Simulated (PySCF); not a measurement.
**How methods differ on the ionisation energy of Po**

Po [Xe] 4f14 5d10 6s2 6p4 (3P) → Po⁺ [Xe] 4f14 5d10 6s2 6p3 (4S), as a difference of total energies. Calculation: PySCF 2.14, in x2c-TZVPPall with one added diffuse shell each of s, p, d, f type (12s8p7d4f, 99 functions); scalar relativity by spin-free X2C-1e. Correlated levels: valence and next inner shell: [Kr] 4d10 4f14 frozen. The calculations carry no spin-orbit coupling.

```csv
method,ionisation energy (eV)
UHF,7.297
MP2 (valence and next inner shell),8.032
SCS-MP2 (valence and next inner shell),8.030
CCSD (valence and next inner shell),8.082
CCSD(T) (valence and next inner shell),8.132
```

Task: How much does correlation contribute at CCSD(T) (valence and next inner shell)?

Result: 8.132 − (7.297) = 0.835 eV, measured against UHF.

Spin-orbit coupling is strong in these open shells (close to jj coupling). The scalar numbers leave it out and a first-order estimate fails, so it can dominate the gap to the real levels.

Errors of the correlated levels include the incompleteness of this basis and the frozen core.

For comparison: 8.418 eV (measured; NIST Atomic Spectra Database, ionization energies).
